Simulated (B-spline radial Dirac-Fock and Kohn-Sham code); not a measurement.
# Characteristic X-ray lines: Fr

System: the Fr atom, [Rn] 7p1 (an excited configuration).

These are calculated numbers from a radial B-spline solver; the model is multi-electron Dirac-Fock with separately optimised hole states, Breit and Lamb-shift corrections added in first order. A line energy is the difference of two single-hole energies; the list is a selection of electric-dipole transitions between resolved j subshells. Correlation and solid-state effects are left out.

| line | energy (eV) | wavelength (Å) |
| --- | --- | --- |
| Kβ2' | 100282.9 | 0.12363 |
| Kβ2'' | 100114.9 | 0.12384 |
| Kβ1 | 97460.7 | 0.12721 |
| Kβ3 | 96802.0 | 0.12808 |
| Kα1 | 86098.9 | 0.14400 |
| Kα2 | 83223.7 | 0.14898 |
| Lγ4 | 18495.1 | 0.67036 |
| Lγ6 | 17839.3 | 0.69500 |
| Lγ3 | 17799.0 | 0.69658 |
| Lγ2 | 17631.0 | 0.70322 |
| Lγ1 | 17297.2 | 0.71679 |
| Lγ5 | 16743.8 | 0.74048 |
| Lβ3 | 14976.7 | 0.82785 |
| Lβ5 | 14969.1 | 0.82827 |
| Lβ7 | 14788.4 | 0.83839 |
| Lβ1 | 14768.7 | 0.83951 |
| Lβ2 | 14453.2 | 0.85783 |
| Lβ15 | 14422.0 | 0.85969 |
| Lβ4 | 14318.1 | 0.86593 |
| Lβ6 | 13868.6 | 0.89399 |
